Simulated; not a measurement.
All-electron atom: Re IV in [Xe] 4f14 5d2 6d2 (not the ground configuration).

Method: non-relativistic Kohn-Sham, SCAN, spin-polarised, spherical densities, point nucleus; open shells are filled with parallel spins first (spin-orbit coupling, left out, can overturn this in heavy ions); meta-GGA in the generalised Kohn-Sham scheme; relativity is left out, which matters for an element this heavy; computed with a radial shooting solver on a logarithmic mesh with Libxc functionals.

Energy parts (eV):
total: -429551.00
kinetic: 429444.04
electron-nucleus: -1019755.05
Hartree: 169286.68
exchange-correlation: -8526.67

Orbitals (lengths in bohr, moments of r in powers of bohr; <r^-3> diverges for s and p1/2):
orbital  occ.  eigenvalue (eV)      <r^2>   <1/r>  <r^-3>       <r^4>
1s up       1        -65687.50  0.0005452   74.45       -   7.496e-07
1s down     1        -65687.50  0.0005452   74.45       -   7.496e-07
2s up       1        -10891.03   0.008515   17.49       -   0.0001218
2s down     1        -10890.94   0.008515   17.49       -   0.0001218
2p up       3        -10443.04   0.006297   17.51   14810  0.00007665
2p down     3        -10442.93   0.006297   17.51   14810  0.00007665
3s up       1        -2545.403    0.05317   6.745       -    0.004217
3s down     1        -2545.358    0.05317   6.745       -    0.004216
3p up       3        -2335.563    0.04921   6.683    3178    0.003768
3p down     3        -2335.514    0.04921   6.683    3178    0.003768
3d up       5        -1945.900    0.03829   6.600   560.1    0.002563
3d down     5        -1945.808    0.03829   6.600   560.1    0.002563
4s up       1        -557.6301     0.2599   2.914       -     0.09767
4s down     1        -557.4654     0.2599   2.914       -     0.09760
4p up       3        -468.7297     0.2695   2.818   726.1      0.1078
4p down     3        -468.5462     0.2694   2.818   725.8      0.1077
4d up       5        -307.4569     0.2920   2.622   111.5      0.1366
4d down     5        -307.2178     0.2917   2.622   111.6      0.1361
5s up       1        -115.4729      1.401   1.174       -       2.819
5s down     1        -113.6050      1.392   1.179       -       2.788
4f up       7         -97.2899     0.3885   2.214   22.00      0.3273
4f down     7         -96.8818     0.3840   2.220   22.11      0.3165
5p up       3         -88.5192      1.657   1.072   114.3       4.041
5p down     3         -86.4109      1.641   1.079   116.3       3.965
5d up       2         -46.3443      2.676  0.8386   11.73       11.41
6d up       2         -17.1609      16.20  0.3326   1.999       365.0

The highest occupied level is 6d up at -17.161 eV. The electron density at the nucleus is 3.022e+05 e/bohr^3. The spin density at the nucleus is -1.546 e/bohr^3 (1s -0.058, 2s 0.077, 3s -0.159, 4s 0.427, 5s -1.833).

Empty levels of this run are not shown, since the potential may be unsettled where no density lies.

Time and hardware: the calculation behind this took 0.21 s (wall time) on one thread (processor not recorded).
